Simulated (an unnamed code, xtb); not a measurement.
Two structures of C2H3BZn

Structure a is `BC#[C][ZnH]`, a singlet and structure b is a singlet given by its coordinates. Both are isolated molecules in the gas phase, relaxed with B3LYP-D3(BJ)/def2-SVP.

a (Å):

```xyz
7

C    -1.7329    0.2728    0.3276
C    -0.6169    0.7834    0.4568
B    -3.0922   -0.3492    0.1700
Zn    1.1029    1.5693    0.6548
H    -3.8346   -0.4383    1.1168
H    -3.4506   -0.7640   -0.9048
H     2.4875    2.2018    0.8139
```

b (Å):

```xyz
7

C    -0.7856    1.4432   -1.9541
C    -0.3718    2.3153   -1.2054
B    -1.2512    0.3567   -2.9129
Zn   -3.4571    0.0123   -2.1421
H    -1.6465    0.6622   -4.0145
H    -0.0046    3.0821   -0.5489
H    -0.9580   -0.7966   -2.6960
```

Close contacts (Å): C1–C2 1.22, C1–B3 1.52, B3–Zn4 2.36, C2–H6 1.07, B3–H5 1.21, B3–H7 1.21.

Task: Estimate E(b) − E(a) at the level CCSD(T)/def2-TZVP.

Result: Calculated at CCSD(T)/def2-TZVP: E(b) − E(a) = +0.064 eV, so structure a lies lower.

The same difference at several levels:

| level | geometry | E(b) − E(a) (eV) | departure from the last row (eV) | job, with rough time for the two |
| --- | --- | --- | --- | --- |
| GFN2-xTB | GFN2-xTB | −0.598 | −0.662 | optimisation |
| HF/STO-3G | GFN2-xTB | −1.950 | −2.015 | single point, 2.3 s |
| r2SCAN-D4/def2-SVP | GFN2-xTB | +0.152 | +0.088 | single point, 5.4 s |
| B3LYP-D3(BJ)/def2-SVP | B3LYP-D3(BJ)/def2-SVP | −0.176 | −0.240 | optimisation, 35 s |
| HF/def2-TZVP | B3LYP-D3(BJ)/def2-SVP | +0.377 | +0.313 | part of the CCSD(T) run |
| MP2/def2-TZVP | B3LYP-D3(BJ)/def2-SVP | +0.165 | +0.101 | part of the CCSD(T) run |
| CCSD(T)/def2-TZVP | B3LYP-D3(BJ)/def2-SVP | +0.064 |  | single point, 3.9 min |

GFN2-xTB, HF/STO-3G, B3LYP-D3(BJ)/def2-SVP put the two in the other order. The largest departure from CCSD(T)/def2-TZVP is that of HF/STO-3G, 2.015 eV.

With harmonic frequencies from B3LYP-D3(BJ)/def2-SVP (ideal gas, rigid rotor, one conformer each, 298.15 K, 1 atm): on the last row, ΔE + ΔZPE = +0.176, ΔH = +0.165, ΔG = +0.142 eV.

The correlated steps freeze 8 core orbitals; the last core shell of Zn is correlated, in a basis made for valence electrons. Run with the unnamed code, xtb 6.7.1; the last row on 2 threads of Arm Neoverse N1 on a shared host.
